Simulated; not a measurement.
**Yb(HCOO)3 in a box, plane waves**

DFT PBE, scalar-relativistic, plane waves, PAW, molecule in a box. The geometry was relaxed with Gaussian bases (PBE; Yb lcecp-1-SVP with ECP59, O def2-SVP, C def2-SVP, H def2-SVP).

```yaml
crystal:
  lattice:
    - [14.62, 0.0, 0.0]
    - [0.0, 15.49, 0.0]
    - [0.0, 0.0, 11.17]
  atoms:
    - { symbol: Yb, position: [0.43598222, 0.50006198, 0.49992301], spin: 1.0 }
    - { symbol: O, position: [0.57295828, 0.51597159, 0.5969812] }
    - { symbol: O, position: [0.57295828, 0.484153, 0.40286482] }
    - { symbol: C, position: [0.61580027, 0.50006198, 0.49992301] }
    - { symbol: H, position: [0.69235157, 0.50006262, 0.49992301] }
    - { symbol: O, position: [0.35289672, 0.60406972, 0.5969812] }
    - { symbol: O, position: [0.38209166, 0.61997934, 0.40286482] }
    - { symbol: C, position: [0.34607319, 0.64704325, 0.49992301] }
    - { symbol: H, position: [0.30779754, 0.70961459, 0.49992301] }
    - { symbol: O, position: [0.38209166, 0.38014526, 0.5969812] }
    - { symbol: O, position: [0.35289672, 0.39605487, 0.40286482] }
    - { symbol: C, position: [0.34607319, 0.35308134, 0.49992301] }
    - { symbol: H, position: [0.30779754, 0.29051001, 0.49992301] }
basis:
  ecutwfc: 420
  ecutrho_ratio: 4
kpoints:
  mp_grid: { grid: [1, 1, 1] }
hamiltonian:
  xc: pbe
scf:
  occupations: { method: gaussian, width: 0.01 }
output:
  forces: true
  eigenvalues: true
  populations: true
  hubbard: { sites: [{ species: Yb, l: f }] }
magnetization:
  spin_polarized: true
```

Command:
```sh
dft run input.yaml --threads 4 --pin off --max-ram 8192MiB --backend cpu --events-out ev --progress --plain --runs-dir out
```
It took 54 s on 4 threads of Arm Neoverse V1, with other jobs on the host, peak memory 1.9 GiB.

How does the SCF go?


```
SCF iter   1: F=—  HF=-18007.337476 eV  |F-HF|=—  |Δ(HF+E_count)|=         —  Δρ=1.78e-2 (↑1.68e-2 ↓1.78e-2)
Mixer restart at iter 1: flushing history
preconditioner: auto → Resta (q_TF=auto, 1.518 Å⁻¹)  ε∞=1.2  [insulator: Δε(μ)=6.120 eV  Ē_g=11.822 eV  σ=0.010 eV  W_gap=0.59  n_
spin=Collinear: Resta preconditioning applied to the charge; magnetization (m = ρ↑ − ρ↓) channel mixes plain (no charge-response k
SCF iter   2: F=—  HF=-18001.557260 eV  |F-HF|=—  |Δ(HF+E_count)|=    5.78e0  Δρ=7.20e-3 (↑7.20e-3 ↓6.55e-3)
...
SCF iter  15: F=—  HF=-18000.690687 eV  |F-HF|=—  |Δ(HF+E_count)|=   6.35e-8  Δρ=5.13e-7 (↑4.10e-7 ↓5.13e-7)
SCF iter  16: F=—  HF=-18000.690687 eV  |F-HF|=—  |Δ(HF+E_count)|=  2.40e-10  Δρ=5.27e-7 (↑4.37e-7 ↓5.27e-7)
iter 17 did not close the SCF: its close was put off for a magnetic moment that had not settled (scf_convergence_deferred on its s
SCF iter  17: F=-18000.690687 eV  HF=-18000.690687 eV  |F-HF|=9.01e-8  |Δ(HF+E_count)|=   9.71e-9  Δρ=1.71e-6 (↑1.07e-7 ↓1.71e-6)
SCF iter  18: F=-18000.690687 eV  HF=-18000.690687 eV  |F-HF|=4.31e-9  |Δ(HF+E_count)|=   4.99e-9  Δρ=3.30e-7 (↑1.01e-7 ↓3.30e-7)
```

Which levels lie next to the highest filled one (eV, counted from it)?

Filled: -0.73, -0.59, -0.59, -0.56, -0.44, -0.44, -0.41, -0.19, 0.00, 0.00. Empty: 0.15, 4.71, 4.71, 4.72, 4.72, 5.03, 5.04, 6.06.

How is the f shell of Yb1 filled?

Natural occupations, full = 1; up: 1.00, 1.00, 1.00, 1.00, 1.00, 1.00, 1.00; down: 0.27, 1.00, 1.00, 1.00, 1.00, 1.00, 1.00; in all 13.25 e.

What forces are left at this geometry, relaxed with Gaussian bases (eV/Å)?


```
Yb   0.00  0.00  0.00
O    0.14  0.02 -0.17
O    0.14 -0.02  0.17
C    0.25  0.00  0.00
H   -0.36  0.00  0.00
O   -0.09  0.11 -0.17
O   -0.05  0.14  0.17
C   -0.12  0.21  0.00
H    0.18 -0.31  0.00
O   -0.05 -0.14 -0.17
O   -0.09 -0.11  0.17
C   -0.12 -0.21  0.00
H    0.18  0.31  0.00
```

The open shells may stand above their lowest state.

The highest of the empty levels listed lie near the vacuum level and may be states of the box.

An lcecp potential fixes the number of 4f electrons, so in runs with it no electron can move into or out of that shell.
